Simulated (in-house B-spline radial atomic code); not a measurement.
Bk²⁺: [Ne] 3s2 (3p1/2)1 (3p3/2)4 3d10 4s2 4p6 4d10 4f14 5s2 5p6 (5d3/2)4 (5d5/2)5 5f9 6s2 6p6 7s2 (with a hole in an inner shell)

Method: Dirac-Hartree-Fock, average of the jj configuration, Fermi nucleus of rms radius 5.81532 fm. Calculated with a B-spline radial code for spherical atoms.

Z_r = [3n² - l(l+1)]/(2<r>); Z_e = n√(-2ε); the last column is Slater's effective charge. Values are occupation-weighted means over j. An effective charge above Z reflects the relativistic contraction of the inner shells.

```json
{"shell": "1s", "electrons": "2", "ε (eV)": "-132770", "<r> (bohr)": "0.0126", "Z_r": "119.05", "Z_e": "98.79", "Slater": "96.70"}
{"shell": "2s", "electrons": "2", "ε (eV)": "-25635", "<r> (bohr)": "0.05197", "Z_r": "115.46", "Z_e": "86.81", "Slater": "92.85"}
{"shell": "2p", "electrons": "6", "ε (eV)": "-21411", "<r> (bohr)": "0.04906", "Z_r": "101.91", "Z_e": "79.34", "Slater": "92.85"}
{"shell": "3s", "electrons": "2", "ε (eV)": "-6731.4", "<r> (bohr)": "0.1353", "Z_r": "99.78", "Z_e": "66.73", "Slater": "86.10"}
{"shell": "3p", "electrons": "5", "ε (eV)": "-5391.9", "<r> (bohr)": "0.1422", "Z_r": "87.88", "Z_e": "59.72", "Slater": "86.10"}
{"shell": "3d", "electrons": "10", "ε (eV)": "-4390.6", "<r> (bohr)": "0.1289", "Z_r": "81.44", "Z_e": "53.89", "Slater": "76.85"}
{"shell": "4s", "electrons": "2", "ε (eV)": "-1855.8", "<r> (bohr)": "0.2915", "Z_r": "82.32", "Z_e": "46.72", "Slater": "70.10"}
{"shell": "4p", "electrons": "6", "ε (eV)": "-1452.2", "<r> (bohr)": "0.3127", "Z_r": "73.54", "Z_e": "41.32", "Slater": "70.10"}
{"shell": "4d", "electrons": "10", "ε (eV)": "-1014.4", "<r> (bohr)": "0.3253", "Z_r": "64.55", "Z_e": "34.54", "Slater": "58.85"}
{"shell": "4f", "electrons": "14", "ε (eV)": "-592.59", "<r> (bohr)": "0.3151", "Z_r": "57.12", "Z_e": "26.40", "Slater": "47.45"}
{"shell": "5s", "electrons": "2", "ε (eV)": "-462.85", "<r> (bohr)": "0.5981", "Z_r": "62.70", "Z_e": "29.16", "Slater": "40.35"}
{"shell": "5p", "electrons": "6", "ε (eV)": "-328.8", "<r> (bohr)": "0.6672", "Z_r": "54.71", "Z_e": "24.58", "Slater": "40.35"}
{"shell": "5d", "electrons": "9", "ε (eV)": "-177.1", "<r> (bohr)": "0.7727", "Z_r": "44.65", "Z_e": "18.04", "Slater": "27.20"}
{"shell": "6s", "electrons": "2", "ε (eV)": "-92.883", "<r> (bohr)": "1.298", "Z_r": "41.59", "Z_e": "15.68", "Slater": "13.45"}
{"shell": "6p", "electrons": "6", "ε (eV)": "-55.72", "<r> (bohr)": "1.569", "Z_r": "33.79", "Z_e": "12.14", "Slater": "13.45"}
{"shell": "5f", "electrons": "9", "ε (eV)": "-40.714", "<r> (bohr)": "1.059", "Z_r": "29.74", "Z_e": "8.65", "Slater": "18.20"}
{"shell": "7s", "electrons": "2", "ε (eV)": "-20.503", "<r> (bohr)": "3.186", "Z_r": "23.07", "Z_e": "8.59", "Slater": "4.85"}
```

The least bound orbital is 7s1/2 at -20.5 eV, and it is also the most diffuse (<r> = 3.186 bohr). The part-filled 3p shell lies below the filled 7s shell in orbital energy.

For the 1s electron the small component carries 14.4 % of the norm, the zero-frequency Breit interaction raises the level by 608.9 eV, self-energy by 436 eV, and vacuum polarisation lowers it by 117.9 eV.

The calculation behind this took 2.4 s of wall time on one thread (processor not recorded).
